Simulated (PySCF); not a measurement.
Electrostatic solvation of a mixed set.

Computed with PySCF at PBE0/pcSseg-1, non-relativistic, each on one gas-phase PBE0-D3(BJ)/def2-SVP geometry that isn't relaxed in the solvent. The solvent is an IEF-PCM continuum (van der Waals radii × 1.2). Only the electrostatic response of the medium enters.

Task: Order them by E(solvent) − E(gas) in chloroform (ε = 4.711), most negative first (kJ/mol).
A. `[BH3-:1][P+:2]1([CH2:3][C:4]#[CH:5])[CH2:6][CH2:7][CH2:8]1` with B1–P2–C3–C4 179°, B1–P2–C6–C7 131°, P2–C6–C7–C8 -10°, C6–C7–C8–P2 10°, B1–P2–C8–C7 -132°
B. `[CH:1]#[C:2][C@@H:3]1[CH2:4][CH2:5][Si@@H:6]1[NH2:7]` with C5–Si6–N7–H -56° and 157°, C2–C3–C4–C5 -86°, C3–C4–C5–Si6 -24°, C4–C5–Si6–N7 139°, C2–C3–Si6–C5 95°
C. `[CH:1]#[C:2][C@H:3]1[CH2:4][NH:5][SiH2:6][CH2:7]1` with C2–C3–C4–N5 169°, C3–C4–N5–Si6 -29°, C4–N5–Si6–C7 7°, N5–Si6–C7–C3 18°
D. `[N:1]#[C:2][C@@H:3]1[CH2:4][CH2:5][CH2:6][SiH2:7]1` with C2–C3–C4–C5 -165°, C3–C4–C5–C6 52°, C4–C5–C6–Si7 -37°, C5–C6–Si7–C3 11°
E. `[CH:1]#[C:2][Si@H:3]([NH2:4])[CH2:5][CH:6]=[CH2:7]` with C2–Si3–N4–H 57° and -162°, C2–Si3–C5–C6 175°, Si3–C5–C6–C7 -101°
F. `Cc1ccn([SiH3])c1`

Result: A (-24.9), D (-21.0), E (-18.0), B (-15.9), C (-13.3), F (-10.1).

```tsv
SMILES	charge	ΔE (kJ/mol)	polarisation term (kJ/mol)	HOMO shift (eV)	dipole gas (D)	dipole solvent (D)	atoms
[BH3-][P+]1(CC#C)CCC1	0	-24.9	-27.9	+0.05	4.75	5.69	20
N#C[C@@H]1CCC[SiH2]1	0	-21.0	-24.6	+0.05	4.86	5.88	16
C#C[Si@H](N)CC=C	0	-18.0	-19.2	+0.02	0.66	0.75	16
C#C[C@@H]1CC[Si@@H]1N	0	-15.9	-16.9	-0.04	1.05	1.21	16
C#C[C@H]1CN[SiH2]C1	0	-13.3	-14.1	+0.09	0.74	0.88	16
Cc1ccn([SiH3])c1	0	-10.1	-10.9	-0.08	1.08	1.36	16
```

Over the 6 neutral species the correlation coefficient of ΔE with the squared gas-phase dipole is -0.82. The polarisation term is half the interaction of the solute with the induced surface charges.

Cost: 12 timed runs behind this (PBE0/pcSseg-1 NMR shielding; inputs of 16 to 20 atoms) took 22 to 55 s of wall time each (median 41 s), on one thread of various Arm Neoverse processors. The hosts were shared with other jobs, which can slow a run.
